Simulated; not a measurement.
`F[Si](Cl)(Cl)[SiH2]Cl` + `CC(=O)O` → `CC(=O)O[Si](F)(Cl)Cl` + `[SiH3]Cl`  (cleavage of the Si–Si bond)

Isolated molecules relaxed with PBE0-D4/def2-TZVP; ΔE leaves out vibrations. CCSD(T)/CBS is the MP2 limit (def2-TZVPP, def2-QZVPP) plus CCSD(T) − MP2 in def2-TZVPP, frozen cores. This one scheme is used for every species. Functionals use def2-TZVPP. B3LYP here is the variant with VWN-RPA as its local correlation; programs differ in this. One conformer a species, not always the lowest.

```json
{"level": "PBE-D4", "ΔE (kJ/mol)": "-65.4"}
{"level": "r2SCAN-D4", "ΔE (kJ/mol)": "-89.5"}
{"level": "PBE0-D4", "ΔE (kJ/mol)": "-75.7"}
{"level": "B3LYP-D4", "ΔE (kJ/mol)": "-88.8"}
{"level": "ωB97M-V", "ΔE (kJ/mol)": "-97.4"}
{"level": "B3LYP", "ΔE (kJ/mol)": "-88.4"}
{"level": "MP2/def2-QZVPP", "ΔE (kJ/mol)": "-101.9"}
{"level": "SCS-MP2/def2-QZVPP", "ΔE (kJ/mol)": "-104.3"}
```

(1) What does CCSD(T)/CBS give? (Best estimate.)

Largest T1 diagnostic among the species: 0.015.

Results:

(1) The program gave: -95.5 kJ/mol. The listed levels differ from it by 30.1, 6.0, 19.8, 6.7, -1.9, 7.1, -6.4, -8.8 kJ/mol.

In def2-TZVPP, CCSD(T) changes the Hartree–Fock value by +15.8 kJ/mol (the triples alone add +2.4 kJ/mol) and MP2 changes it by +11.9 kJ/mol. From PBE to PBE0 (25 % exact exchange), in def2-TZVPP and without D4, ΔE moves by −10.6 kJ/mol.

CCSD(T)/CBS has its own doubt, a few kJ/mol and more with outer-core shells, so smaller differences from it don't rank the levels.

Wall-clock times of runs on species here (5 to 11 atoms): PBE-D4/def2-TZVPP single point (4 runs), 1.1 to 6.5 s each on 2 to 4 threads, plus one NVIDIA H100 GPU for one of the runs; PBE0-D4/def2-TZVP vibrational analysis (3 runs), 13 s to 2.8 min each on 2 threads, plus one NVIDIA H100 GPU for one of the runs. The processor was Arm Neoverse V1 (where recorded). Some hosts and some GPUs were shared, so the times are rough. The program was a development build.
